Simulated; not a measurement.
Results of a calculation; reference values are marked as such.
Nd II, 59 electrons, occupied as [Kr] 4d10 4f4 5p6 6s1 5f2 (not the ground configuration).

Code: a radial shooting solver on a logarithmic mesh with Libxc functionals. Model: scalar-relativistic Kohn-Sham, B86b exchange with PBE correlation, spin-polarised, spherical densities, point nucleus; open shells are filled with parallel spins first (spin-orbit coupling, left out, can overturn this in heavy ions).

Energy parts (eV):
total: -261800.85
kinetic: 278654.31
electron-nucleus: -634599.84
Hartree: 100194.62
exchange-correlation: -6049.94

Orbitals (lengths in bohr, moments of r in powers of bohr; r(max) is where P^2 peaks):
| orbital | occ. | eigenvalue (eV) | r(max) | <r^4> | <r> |
|---|---|---|---|---|---|
| 1s up | 1 | -43431.98 | 0.01509 | 1.525e-06 | 0.02363 |
| 1s down | 1 | -43431.97 | 0.01509 | 1.525e-06 | 0.02363 |
| 2s up | 1 | -7043.923 | 0.08548 | 0.0002486 | 0.1010 |
| 2s down | 1 | -7043.907 | 0.08548 | 0.0002486 | 0.1010 |
| 2p up | 3 | -6298.941 | 0.06892 | 0.0001831 | 0.08879 |
| 2p down | 3 | -6298.929 | 0.06892 | 0.0001831 | 0.08879 |
| 3s up | 1 | -1546.086 | 0.2437 | 0.009926 | 0.2663 |
| 3s down | 1 | -1544.914 | 0.2437 | 0.009903 | 0.2662 |
| 3p up | 3 | -1311.160 | 0.2387 | 0.01038 | 0.2645 |
| 3p down | 3 | -1309.994 | 0.2386 | 0.01035 | 0.2643 |
| 3d up | 5 | -985.3256 | 0.1961 | 0.008490 | 0.2418 |
| 3d down | 5 | -984.4235 | 0.1960 | 0.008454 | 0.2416 |
| 4s up | 1 | -326.8420 | 0.5654 | 0.2524 | 0.6077 |
| 4s down | 1 | -323.6478 | 0.5651 | 0.2519 | 0.6074 |
| 4p up | 3 | -249.9796 | 0.5902 | 0.3315 | 0.6435 |
| 4p down | 3 | -246.7601 | 0.5899 | 0.3310 | 0.6432 |
| 4d up | 5 | -140.7005 | 0.6192 | 0.5450 | 0.7068 |
| 4d down | 5 | -137.4487 | 0.6186 | 0.5471 | 0.7067 |
| 5s up | 0 | -62.0347 | 1.300 | 7.473 | 1.424 |
| 5s down | 0 | -59.8237 | 1.310 | 7.729 | 1.437 |
| 5p up | 3 | -42.2658 | 1.454 | 13.11 | 1.623 |
| 5p down | 3 | -40.4267 | 1.468 | 13.54 | 1.638 |
| 4f up | 4 | -24.7540 | 0.6595 | 3.605 | 0.9779 |
| 4f down | 0 | -21.7479 | 0.6600 | 4.081 | 0.9993 |
| 5d up | 0 | -17.5671 | 1.880 | 53.32 | 2.234 |
| 5d down | 0 | -16.1324 | 1.892 | 51.07 | 2.231 |
| 6s up | 1 | -14.5751 | 3.080 | 224.8 | 3.356 |
| 6s down | 0 | -12.8161 | 3.062 | 191.5 | 3.260 |
| 5f up | 2 | -3.4002 | 4.842 | 2273 | 5.691 |

The highest occupied level is 5f up at -3.400 eV. The configuration is held as typed, so some empty levels lie below it. Spin moment in Bohr magnetons: 7. The density falls to 0.001 e/bohr^3 at r = 5.70 bohr. Summed over all electrons, <r^2> = 120.8 bohr^2, which gives a Langevin (diamagnetic) susceptibility term of -95.7 x 10^-6 cm^3/mol.

The run behind this needed 0.29 s of wall time on one thread of AMD EPYC 7R43. The host was shared with other jobs.
